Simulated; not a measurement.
The nuclear charge of neutral fermium is varied continuously with 100 electrons held in [Rn] 5f12 7s2. Calculated with a radial shooting solver on a logarithmic mesh with Libxc functionals: non-relativistic Kohn-Sham, PBE, spin-polarised, spherical densities, point nucleus; open shells are filled with parallel spins first (spin-orbit coupling, left out, can overturn this in heavy ions); relativity is left out, which matters for an element this heavy. By the Hellmann-Feynman theorem dE/dZ = E(electron-nucleus)/Z, the electronic potential at the nucleus.

| Z | E (hartree) | E(electron-nucleus)/Z (hartree) | HOMO | e(HOMO) (eV) | <r> HOMO (bohr) |
|---|---|---|---|---|---|
| 99.8 | -31139.3793 | -740.630 | 7s | -2.301 | 4.895 |
| 99.9 | -31213.4913 | -741.609 | 7s | -2.802 | 4.760 |
| 100 | -31287.7011 | -742.587 | 7s | -3.323 | 4.639 |
| 100.1 | -31362.0086 | -743.564 | 7s | -3.863 | 4.528 |
| 100.2 | -31436.4139 | -744.541 | 7s | -4.423 | 4.427 |
| 100.3 | -31510.9168 | -745.517 | 7s | -5.000 | 4.334 |
| 100.4 | -31585.5172 | -746.492 | 7s | -5.594 | 4.247 |
| 100.5 | -31660.2151 | -747.467 | 7s | -6.204 | 4.167 |
| 100.6 | -31735.0105 | -748.441 | 7s | -6.829 | 4.092 |
| 100.7 | -31809.9032 | -749.414 | 7s | -7.470 | 4.021 |
| 100.8 | -31884.8933 | -750.387 | 7s | -8.125 | 3.955 |
| 100.9 | -31959.9807 | -751.360 | 7s | -8.794 | 3.893 |
| 101 | -32035.1653 | -752.332 | 7s | -9.477 | 3.833 |

The central difference of E at Z = 100 is -742.587 hartree, to compare with the third column; the second derivative is -9.78 hartree.

Cost: 13 timed runs behind this took 0.27 to 0.29 s of wall time each (median 0.29 s), on one thread (processor not recorded).
